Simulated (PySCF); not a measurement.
Members of one series of related molecules.

All values: PBE0/pcSseg-1 (PySCF) at GFN2-xTB geometries, gas phase, one conformer each.

Problem. Rank by the lowest IAO charge on any atom, lowest value first.
A. `CC[Si@@H]1CC[C@H](Cl)CO1`
B. `O1C[C@@H](Cl)CC([C@@H]1CC)=O`
C. `CC[C@@H]1CC[C@H](Cl)[SiH2]O1`
D. `[SiH3]C[C@@H]1CC[C@@H](Cl)CO1`

Solution. C (-0.653 e), A (-0.637 e), D (-0.542 e), B (-0.424 e).

Problem. Rank by the highest IAO charge on any atom, highest value first.
A. `[SiH3]C[C@@H]1CC[C@@H](Cl)CO1`
B. `C[C@@H]1[C@H]2CC[C@]1(Cl)CO2`
C. `CCC1=CC[C@H](Cl)CO1`
D. `C1O[C@@H](C[SiH2][C@@H]1Cl)CC`
E. `C1O[Si@@H](CC[C@@H]1Cl)CC`
F. `CC[C@@H]1CC[C@H](Cl)[SiH2]O1`

Solution. E (+1.130 e), F (+1.018 e), D (+0.755 e), A (+0.613 e), C (+0.193 e), B (+0.150 e).

Problem. Rank by HOMO–LUMO gap, lowest first.
A. `CC[C@@H]1C[SiH2][C@H](Cl)CO1`
B. `[C@@H]1(CC[Si@@H](CC)OC1)Cl`
C. `C[C@@H]1[C@H]2CC[C@]1(Cl)CO2`
D. `C1C[C@@H](COC=1CC)Cl`
E. `CC[C@@H]1OC[C@@H](Cl)CC1=O`

Solution. E (6.17 eV), D (7.07 eV), A (7.99 eV), C (8.17 eV), B (8.52 eV).

All values together:

```tsv
SMILES	formula	μ (D)	HOMO (eV)	LUMO (eV)	lowest IAO charge (e)	highest IAO charge (e)	lowest Hirshfeld charge (e)	highest Hirshfeld charge (e)
CC[C@@H]1OC[C@@H](Cl)CC1=O	C7H11ClO2	1.39	-7.31	-1.13	-0.424 (C)	+0.372 (C)	-0.209 (O)	+0.172 (C)
CC[C@@H]1CC[C@H](Cl)[SiH2]O1	C6H13ClOSi	2.34	-7.58	0.55	-0.653 (O)	+1.018 (Si)	-0.213 (O)	+0.391 (Si)
CC[Si@@H]1CC[C@H](Cl)CO1	C6H13ClOSi	2.03	-7.67	0.85	-0.637 (O)	+1.130 (Si)	-0.228 (O)	+0.411 (Si)
CC[C@@H]1CC[C@H](F)CO1	C7H13FO	2.46	-7.31	1.31	-0.420 (C)	+0.164 (C)	-0.137 (O)	+0.058 (C)
CC[C@@H]1C[SiH2][C@H](Cl)CO1	C6H13ClOSi	2.60	-7.50	0.49	-0.557 (C)	+0.755 (Si)	-0.169 (C)	+0.327 (Si)
C[C@@H]1[C@H]2CC[C@]1(Cl)CO2	C7H11ClO	1.61	-7.32	0.85	-0.428 (C)	+0.150 (H)	-0.147 (O)	+0.050 (H)
[SiH3]C[C@@H]1CC[C@@H](Cl)CO1	C6H13ClOSi	1.93	-7.75	0.67	-0.542 (C)	+0.613 (Si)	-0.163 (C)	+0.293 (Si)
CCC1=CC[C@H](Cl)CO1	C7H11ClO	1.62	-6.57	0.50	-0.416 (C)	+0.193 (C)	-0.119 (C)	+0.072 (C)
```

Conformers: `[CH3:1][CH2:2][C@@H:3]1[O:4][CH2:5][C@@H:6]([Cl:7])[CH2:8][C:9]1=[O:10]` with C1–C2–C3–O4 61°, C2–C3–O4–C5 -175°, C3–O4–C5–C6 65°, O4–C5–C6–Cl7 176°, C5–C6–C8–C9 47°; `[CH3:1][CH2:2][C@@H:3]1[CH2:4][CH2:5][C@H:6]([Cl:7])[SiH2:8][O:9]1` with C1–C2–C3–C4 -176°, C2–C3–C4–C5 180°, C3–C4–C5–C6 69°, C4–C5–C6–Cl7 68°, C5–C6–Si8–O9 32°; `[CH3:1][CH2:2][Si@@H:3]1[CH2:4][CH2:5][C@H:6]([Cl:7])[CH2:8][O:9]1` with C1–C2–Si3–C4 -67°, C2–Si3–C4–C5 -153°, Si3–C4–C5–C6 53°, C4–C5–C6–Cl7 58°, C5–C6–C8–O9 57°; `[CH3:1][CH2:2][C@@H:3]1[CH2:4][CH2:5][C@H:6]([F:7])[CH2:8][O:9]1` with C1–C2–C3–C4 -66°, C2–C3–C4–C5 -177°, C3–C4–C5–C6 55°, C4–C5–C6–F7 71°, C5–C6–C8–O9 51°; `[CH3:1][CH2:2][C@@H:3]1[CH2:4][SiH2:5][C@H:6]([Cl:7])[CH2:8][O:9]1` with C1–C2–C3–C4 -174°, C2–C3–C4–Si5 -177°, C3–C4–Si5–C6 40°, C4–Si5–C6–Cl7 82°, Si5–C6–C8–O9 52°; `[SiH3:1][CH2:2][C@@H:3]1[CH2:4][CH2:5][C@@H:6]([Cl:7])[CH2:8][O:9]1` with Si1–C2–C3–C4 158°, C2–C3–C4–C5 -175°, C3–C4–C5–C6 54°, C4–C5–C6–Cl7 -176°, C5–C6–C8–O9 58°; `[CH3:1][CH2:2][C:3]1=[CH:4][CH2:5][C@H:6]([Cl:7])[CH2:8][O:9]1` with C1–C2–C3–C4 109°, C3–C4–C5–C6 -15°, C4–C5–C6–Cl7 166°, C5–C6–C8–O9 -64°, C6–C8–O9–C3 47°.

Time and hardware: 8 timed runs behind this (PBE0/pcSseg-1 NMR shielding; inputs of 20 to 22 atoms) took 33 to 98 s of wall time each (median 55 s), on one thread of Arm Neoverse N1 or Arm Neoverse V2. The hosts were shared with other jobs, which can slow a run.
